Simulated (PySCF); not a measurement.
Input of a run (PBE0-D3(BJ)/def2-SVP geometry optimisation, gas phase, def2 core potentials past Kr (PySCF 2.14.0)), started from GFN2-xTB:
```
{"job": {"xc": "PBE0", "basis": "def2-SVP", "d3": "d3bj", "grid": 1, "maxiter": 30, "shake": 0.03, "kind": "geom"}, "charge": 0, "multiplicity": 1}
Ag     0.302830     0.339240     1.850370
C     -0.207250     0.129620     3.708120
O     -0.892750    -0.456640     4.421640
N      0.238930     0.133160    -0.205800
Si     1.121450     1.028090    -1.308120
Si    -0.960290    -1.040740    -0.848690
H      2.052550     0.178140    -2.054970
H      1.972730     1.974520    -0.435770
H      0.311400     1.844780    -2.157470
H     -1.934610    -0.463510    -1.725580
H     -1.668020    -1.644810     0.364190
H     -0.221490    -2.104610    -1.556940
```

Output (energies in Eh, forces in Eh/bohr):
```
step   0  E = -896.88973217  max force = 0.044900
step   1  E = -896.90606497  max force = 0.011598
step   2  E = -896.90854597  max force = 0.006410
step   3  E = -896.91090301  max force = 0.011939
step   4  E = -896.91250528  max force = 0.009922
step   5  E = -896.91288271  max force = 0.017738
step   6  E = -896.91307844  max force = 0.002067
step   7  E = -896.91309995  max force = 0.000521
step   8  E = -896.91310311  max force = 0.000218
optimisation converged
```

Q: Summarise the run.

A: The energy falls by 0.636 eV over 9 energy and gradient evaluations, the largest force component goes from 0.0449 to 2.2e-04 Eh/bohr, and the atoms move by 0.428 Å rms after alignment. The bond that changes most is Si5–H9 (ends: silicon bonded to N and 3 H; hydrogen on silicon), which lengthens by 0.073 Å. Bonds longer at the end by more than 0.005 Å: 6 of 11; shorter: 5. Among the angles that change most is Ag1–C2–O3, from 143.8° to 179.9°. The energy never rose by more than 1e-6 Eh on the way. The first step brought 70 % of the lowering.

Q: What are the final bond lengths?

A: Ag1–C2 1.983 Å, Ag1–N4 2.015 Å, C2–O3 1.127 Å, N4–Si5 1.729 Å, N4–Si6 1.729 Å, Si5–H7 1.503 Å, Si5–H8 1.501 Å, Si5–H9 1.503 Å, Si6–H10 1.503 Å, Si6–H11 1.501 Å, Si6–H12 1.503 Å. Numbering counts from 1 in the input's order; the species is `[O+]#[C-]->[Ag][N]([SiH3])[SiH3]` (Ag(CO)(N(SiH3)2)).

The run used 139 basis functions and 74 SCF cycles in all. The run took 92 s wall on one thread of an Arm Neoverse V1, shared host, and the process peaked at 0.54 GiB of memory.

No frequency check.
